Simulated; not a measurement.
Ideal-gas functions of CHBBrNO, SMILES `N=C1OB1Br` at 298.15 K and 1 bar, from a frequency run at PBE0-D4/def2-TZVP.

Molar mass 133.74 g/mol, point group Cs (symmetry number 1), electronic degeneracy 1, moments of inertia 28.151, 373.657, 401.808 u Å². Harmonic wavenumbers (cm⁻¹, unscaled): 200, 229, 383, 517, 542, 629, 848, 1036, 1141, 1427, 1936, 3538.

Use S(trans) = R[1.5 ln M + 2.5 ln T − 1.1517]; rotational temperatures θ = 24.2544 K / I; S(rot) = R[ln(√π/σ · √(T³/θAθBθC)) + 1.5]; for each mode x = 1.438777 ν̃/T, S = R[x/(eˣ − 1) − ln(1 − e⁻ˣ)] and H = RT x/(eˣ − 1); 1 cm⁻¹ = 0.0119627 kJ/mol; R = 8.31446 J/(mol·K).

Problem. By hand: the entropy, in J/(mol·K).

Solution. Translation 169.9. Rotation: θ = 0.8616, 0.0649, 0.0604 K, giving 111.9. Vibration, mode by mode: 8.92, 7.89, 4.30, 2.58, 2.35, 1.68, 0.72, 0.34, 0.22, 0.07, 0.01, 0.00, in all 29.1. Electronic 0.0. Sum 310.9 J/(mol·K).

Problem. By hand: H − E and G − E in kJ/mol, counted from the electronic energy.

Solution. Zero-point energy ½ × 12426 × 0.0119627 = 74.3; thermal vibration 5.5; translation, rotation and pV give 4 RT = 9.9. H − E = 89.7 kJ/mol, and G − E = 89.7 − 298.15 × 310.9/1000 = -3.0 kJ/mol.

Vibration gives 9 % of the entropy. The sum counts one conformer and one mirror image; others add a mixing term.

Wall-clock times of runs on this molecule (6 atoms): PBE0-D4/def2-TZVP relaxation, 50 s; PBE0-D4/def2-TZVP vibrational analysis, 2.1 min. They ran on 2 threads of Arm Neoverse V1. The hosts were shared with other jobs. The program was a development build.
